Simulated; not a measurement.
Values are calculated unless marked as measured or tabulated.
Md6+, configuration [Rn] 5f9. Code: a radial shooting solver on a logarithmic mesh with Libxc functionals. Model: scalar-relativistic Kohn-Sham, PBE, spin-polarised, spherical densities, finite nucleus; open shells are filled with parallel spins first (spin-orbit coupling, left out, can overturn this in heavy ions); Fermi nuclear charge, rms radius 5.89 fm (estimated from 0.836 A^(1/3) + 0.57 fm).

Normalised radial functions P(r) = r R(r), r in bohr:

```
   r/bohr * 6d up (the largest magnitude, 0.859, reaches the edge; | marks zero)
 0.001043                             *
 0.001403                             *
 0.001886                             *
 0.002556                             *
 0.003436                             *
  0.00462                             *
 0.006212                             *
 0.008351                             *
  0.01132                             *
  0.01522                             |*
  0.02046                             |*
  0.02751                             | *
  0.03698                             |  *
  0.05012                             |    *
  0.06738                             |      *
   0.0906                             |     *
   0.1218                             | *
   0.1651                         *   |
   0.2219                    *        |
   0.2984                       *     |
   0.4012                             |    *
   0.5394                             |             *
    0.731                             |        *
   0.9828                     *       |
    1.321     *                       |
    1.777  *                          |
    2.388          *                  |
    3.237                      *      |
    4.352                           * |
    5.851                             *
```

6d up (empty): eigenvalue -62.730 eV, 3 radial nodes at r = 0.136, 0.354, 0.862 bohr, <r> = 1.82 bohr, 90 % of the charge inside 2.61 bohr.

Timing: the run behind this took 0.41 s (wall time) on one thread (processor not recorded).
